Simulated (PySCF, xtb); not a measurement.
Si(Cl)2(Me)(OH) (CH₄Cl₂OSi), SMILES Cl[Si](O)(C)Cl.

xtb 6.7.1 with GFN2-xTB at its own geometry gives an orbital gap of 7.21 eV and a dipole moment of 1.69 D.

The structure is a stationary point at PBE-D3(BJ)/def2-SVP. The values are those of a single conformer.

Task: What does PySCF with PBE0/def2-TZVP give? (Estimate from the structure and the level; the computed values follow.)

Result: gap 9.39 eV (levels -9.00 and 0.39 eV), dipole 0.98 D.
